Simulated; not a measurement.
Values are calculated unless marked as measured or tabulated.
Trend from Tl2+ to U2+: ionisation energy by Delta-SCF between NIST ground configurations, and size. Code: a radial shooting solver on a logarithmic mesh with Libxc functionals. Model: non-relativistic Kohn-Sham, LDA (Slater exchange, Perdew-Wang correlation), spin-polarised, spherical densities, point nucleus; open shells are filled with parallel spins first (spin-orbit coupling, left out, can overturn this in heavy ions).

species       configuration  IE (eV)  NIST (eV)       kind  -e(HOMO) (eV)  r at 0.001 e/bohr^3 (bohr)
Tl2+     [Xe] 4f14 5d10 6s1   26.847     29.852       exp.    22.744 (6s)                        3.73
Pb2+                   [Hg]   28.684     31.937       exp.    24.417 (6s)                        3.88
Bi2+               [Hg] 6p1   23.582     25.571       exp.    19.653 (6p)                        4.07
Po2+               [Hg] 6p2   25.981         27  semi-emp.    21.784 (6p)                        4.12
At2+               [Hg] 6p3   28.248      26.58  semi-emp.    23.826 (6p)                        4.11
Rn2+               [Hg] 6p4   28.631         29  semi-emp.    24.232 (6p)                        4.09
Fr2+               [Hg] 6p5   31.041         34  semi-emp.    26.389 (6p)                        4.05
Ra2+                   [Rn]   33.340         31     theory    28.471 (6p)                        4.00
Ac2+               [Rn] 7s1   16.296      17.44  semi-emp.    13.882 (7s)                        4.70
Th2+           [Rn] 5f1 6d1   18.976      18.32  semi-emp.    15.087 (6d)                        4.11
Pa2+           [Rn] 5f2 6d1   19.335       18.6  semi-emp.    15.357 (6d)                        4.06
U2+                [Rn] 5f4   25.727       19.8       exp.    19.044 (5f)                        3.82

Reference values: NIST Atomic Spectra Database (exp. = measured, semi-emp. = semi-empirical, theory = theoretical value adopted there). Relativity is left out here, which matters for elements this heavy. Open shells are spherical and high-spin; term and fine-structure splittings are not resolved.

Timing: 24 timed runs behind this needed 0.29 to 0.35 s of wall time each (median 0.33 s), on one thread (processor not recorded).
